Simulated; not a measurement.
The boron ion B2+, configuration [He] 2s0.5 3s0.5 (fractional occupations, a model configuration). All-electron calculation, scalar-relativistic Kohn-Sham, AM05, spin-polarised, spherical densities, finite nucleus; open shells are filled with parallel spins first; Fermi nuclear charge, rms radius 2.406 fm. Program: a radial shooting solver on a logarithmic mesh with Libxc functionals.

X-ray form factor f0, the Fourier transform of the density (f0(0) = 3):

| sin(theta)/lambda (1/angstrom) | f0 (electrons) |
|---|---|
| 0.05 | 2.821 |
| 0.1 | 2.485 |
| 0.15 | 2.247 |
| 0.2 | 2.118 |
| 0.25 | 2.015 |
| 0.3 | 1.908 |
| 0.4 | 1.706 |
| 0.5 | 1.545 |
| 0.6 | 1.402 |
| 0.8 | 1.128 |
| 1 | 0.878 |
| 1.25 | 0.626 |
| 1.5 | 0.443 |
| 2 | 0.227 |

Time and hardware: the calculation behind this took 0.09 s (wall time) on one thread (processor not recorded).
